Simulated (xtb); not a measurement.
xtb input (GFN1-xTB):

```bash
xtb mol.xyz --gfn 1 --sp --chrg 1 --uhf 1
```
mol.xyz:
```
6

O     -1.15161499    -0.07022744     0.13970715
H     -0.08967288    -0.05079669    -0.00592283
H     -1.49646346     0.62980952     0.72351125
H     -1.54047564    -0.93729943     0.35255106
O      1.31227691     0.15945957    -0.17069134
H      1.84131658    -0.35557039    -0.82226602
```

Output:

```
           -------------------------------------------------
          |                Calculation Setup                |
           -------------------------------------------------

molecular fragmentation (1/2 indicates fragments):
111122
# atoms in fragment 1/2:     4     2
 fragment masses (1/2) :       19.02       17.01
CMA distance (Bohr)    :   4.754
constraining FC (au)   :  0.0500

           -------------------------------------------------
          |                 G F N 1 - x T B                 |
           -------------------------------------------------

        Reference                      10.1021/acs.jctc.7b00118
      * Hamiltonian:
        H0-scaling (s, p, d)           1.850000    2.250000    2.000000
        zeta-weighting                 0.000000
      * Dispersion:
        s8                             2.400000
        a1                             0.630000
        a2                             5.000000
        s9                             0.000000
      * Repulsion:
        kExp                           1.500000
        rExp                           1.000000
      * Coulomb:
        alpha                          2.000000
        third order                    atomic
        anisotropic                    false
      * Halogen bond correction:
        rad-scale                      1.300000
        damping                        0.440000

          ...................................................
          :                      SETUP                      :
          :.................................................:
          :  # basis functions                  16          :
          :  # atomic orbitals                  16          :
          :  # shells                           12          :
          :  # electrons                        15          :
          :  # halogen bonds                     0          :
          :  max. iterations                   250          :
          :  Hamiltonian                  GFN1-xTB          :
          :  restarted?                      false          :
          :  GBSA solvation                  false          :
          :  PC potential                    false          :
          :  electronic temp.          300.0000000     K    :
          :  accuracy                    1.0000000          :
          :  -> integral cutoff          0.2500000E+02      :
          :  -> integral neglect         0.1000000E-07      :
          :  -> SCF convergence          0.1000000E-05 Eh   :
          :  -> wf. convergence          0.2000000E-04 e    :
          :  Broyden damping             0.4000000          :
          :  net charge                          1          :
          :  unpaired electrons                  1          :
          ...................................................

 iter      E             dE          RMSdq      gap      omega  full diag
   1    -10.9106266 -0.109106E+02  0.332E+00   10.41       0.0  T
   2    -10.9253767 -0.147500E-01  0.218E+00    8.94       1.0  T
   3    -10.9274332 -0.205648E-02  0.970E-01    9.46       1.0  T
   4    -10.9280795 -0.646316E-03  0.116E-01    9.23       1.0  T
   5    -10.9281274 -0.479158E-04  0.430E-02    9.20       1.0  T
   6    -10.9281429 -0.154939E-04  0.565E-03    9.23       7.2  T
   7    -10.9281431 -0.212915E-06  0.939E-04    9.23      43.5  T
   8    -10.9281431 -0.585915E-08  0.242E-04    9.23     168.8  T
   9    -10.9281431 -0.178961E-09  0.302E-05    9.23    1350.9  T
  10    -10.9281431 -0.360068E-11  0.129E-05    9.23    3157.9  T

   *** convergence criteria satisfied after 10 iterations ***

         #    Occupation            Energy/Eh            Energy/eV
      -------------------------------------------------------------
         1        2.0000           -1.1172516             -30.4020
         2        2.0000           -1.0322916             -28.0901
         3        2.0000           -0.9584004             -26.0794
         4        2.0000           -0.9562712             -26.0215
         5        2.0000           -0.8815139             -23.9872
         6        2.0000           -0.8589630             -23.3736
         7        1.5727           -0.8029928             -21.8505
         8        1.4273           -0.8024363             -21.8354 (HOMO)
         9                         -0.4630910             -12.6013 (LUMO)
        10                         -0.3632406              -9.8843
        11                         -0.3401258              -9.2553
        12                         -0.3029310              -8.2432
        13                          0.0221575               0.6029
       ...                                ...                  ...
        16                          0.1080631               2.9405
      -------------------------------------------------------------
                  HL-Gap            0.3393453 Eh            9.2341 eV
             Fermi-level           -0.7177391 Eh          -19.5307 eV

 SCC (total)                   0 d,  0 h,  0 min,  0.002 sec
 SCC setup                      ...        0 min,  0.000 sec (  2.816%)
 Dispersion                     ...        0 min,  0.000 sec (  1.488%)
 classical contributions        ...        0 min,  0.000 sec (  0.695%)
 integral evaluation            ...        0 min,  0.000 sec ( 22.106%)
 iterations                     ...        0 min,  0.001 sec ( 33.726%)
 molecular gradient             ...        0 min,  0.001 sec ( 35.654%)
 printout                       ...        0 min,  0.000 sec (  3.271%)

         :::::::::::::::::::::::::::::::::::::::::::::::::::::
         ::                     SUMMARY                     ::
         :::::::::::::::::::::::::::::::::::::::::::::::::::::
         :: total energy             -10.874481942324 Eh    ::
         :: gradient norm              0.015557386515 Eh/a0 ::
         :: HOMO-LUMO gap              9.234054671342 eV    ::
         ::.................................................::
         :: SCC energy               -10.928143102117 Eh    ::
         :: -> electrostatic           0.165317883119 Eh    ::
         :: repulsion energy           0.054331223199 Eh    ::
         :: dispersion energy         -0.000670063406 Eh    ::
         :: halogen bond corr.         0.000000000000 Eh    ::
         :: add. restraining           0.000000000000 Eh    ::
         :: total charge               1.000000000000 e     ::
         :::::::::::::::::::::::::::::::::::::::::::::::::::::

           -------------------------------------------------
          |                Property Printout                |
           -------------------------------------------------

    * Orbital Energies and Occupations

         #    Occupation            Energy/Eh            Energy/eV
      -------------------------------------------------------------
         1        2.0000           -1.1172516             -30.4020
         2        2.0000           -1.0322916             -28.0901
         3        2.0000           -0.9584004             -26.0794
         4        2.0000           -0.9562712             -26.0215
         5        2.0000           -0.8815139             -23.9872
         6        2.0000           -0.8589630             -23.3736
         7        1.5727           -0.8029928             -21.8505
         8        1.4273           -0.8024363             -21.8354 (HOMO)
         9                         -0.4630910             -12.6013 (LUMO)
        10                         -0.3632406              -9.8843
        11                         -0.3401258              -9.2553
        12                         -0.3029310              -8.2432
        13                          0.0221575               0.6029
        14                          0.0371934               1.0121
Note: The following floating-point exceptions are signalling: IEEE_DENORMAL
normal termination of xtb
        15                          0.0937877               2.5521
        16                          0.1080631               2.9405
      -------------------------------------------------------------
                  HL-Gap            0.3393453 Eh            9.2341 eV
             Fermi-level           -0.7177391 Eh          -19.5307 eV

  Mulliken/CM5 charges         n(s)   n(p)   n(d)
     1O    -0.51078 -0.96081   1.704  4.806  0.000
     2H     0.47538  0.65463   0.525  0.000  0.000
     3H     0.47601  0.63831   0.524  0.000  0.000
     4H     0.47161  0.63393   0.528  0.000  0.000
     5O    -0.35890 -0.57064   1.846  4.513  0.000
     6H     0.44668  0.60459   0.553  0.000  0.000

Wiberg/Mayer (AO) data.
largest (>0.10) Wiberg bond orders for each atom

 ---------------------------------------------------------------------------
     #   Z sym  total        # sym  WBO       # sym  WBO       # sym  WBO
 ---------------------------------------------------------------------------
     1   8 O    2.162 --     4 H    0.770     3 H    0.766     2 H    0.575
     2   1 H    0.780 --     1 O    0.575     5 O    0.199
     3   1 H    0.774 --     1 O    0.766
     4   1 H    0.777 --     1 O    0.770
     5   8 O    1.055 --     6 H    0.803     2 H    0.199
     6   1 H    0.805 --     5 O    0.803
 ---------------------------------------------------------------------------

Topologies differ in total number of bonds
Writing topology from bond orders to xtbtopo.mol

 dipole moment from electron density (au)
     X       Y       Z
  -0.9615  -0.8496   0.2527  total (Debye):    3.324

           -------------------------------------------------
          | TOTAL ENERGY              -10.874481942324 Eh   |
          | GRADIENT NORM               0.015557386515 Eh/α |
          | HOMO-LUMO GAP               9.234054671342 eV   |
           -------------------------------------------------

------------------------------------------------------------------------
------------------------------------------------------------------------
 total:
 SCF:
```
